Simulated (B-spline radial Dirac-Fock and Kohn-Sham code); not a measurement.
**X-ray lines that fill the K vacancy in Hs⁶⁺**

System: the Hs⁶⁺ ion, [Rn] 5f14 6d2 (predicted ground configuration).

Level of theory: one-electron (LDA, Dirac) transition rates at Dirac-Fock energies; a radial B-spline solver.

```tsv
line	multipole	energy (eV)	rate (s⁻¹)	share (%)
K-L1	M1	138266.0	1.07e+15	0.412
Kα2 (K-L2)	E1	139323.7	8.08e+16	31.2
Kα1 (K-L3)	E1	148041.2	1.18e+17	45.4
K-M1	M1	163735.3	3.46e+14	0.133
Kβ3 (K-M2)	E1	164226.7	1.36e+16	5.26
Kβ1 (K-M3)	E1	166331.3	2.83e+16	10.9
Kβ5'' (K-M4)	E2	167077.3	6.84e+14	0.264
Kβ5' (K-M5)	E2	167449.9	6.95e+14	0.268
K-N1	M1	170398.6	1.07e+14	0.0412
Kβ2'' (K-N2)	E1	170633.0	3.52e+15	1.36
Kβ2' (K-N3)	E1	171227.9	7.95e+15	3.07
K-N4	E2	171590.0	2.25e+14	0.0869
K-N5	E2	171689.9	2.32e+14	0.0893
K-O2	E1	172472.2	9.77e+14	0.377
K-O3	E1	172634.4	2.20e+15	0.850
K-O4	E2	172785.7	5.81e+13	0.0224
K-O5	E2	172809.5	5.91e+13	0.0228
K-P2	E1	172961.7	2.05e+14	0.0791
K-P3	E1	172995.5	4.33e+14	0.167
```

The listed lines hold 100.0 % of the radiative rate. The radiative width is 171 eV in the length form and 175 eV in the velocity form; the two differ because the transition energies are not eigenvalue differences of the potential that gave the orbitals. Kα2/Kα1 is 0.686 and Kβ/Kα is 0.301.

Values without a named source are computed, but for edge energies of neutral atoms, which are taken from tables.
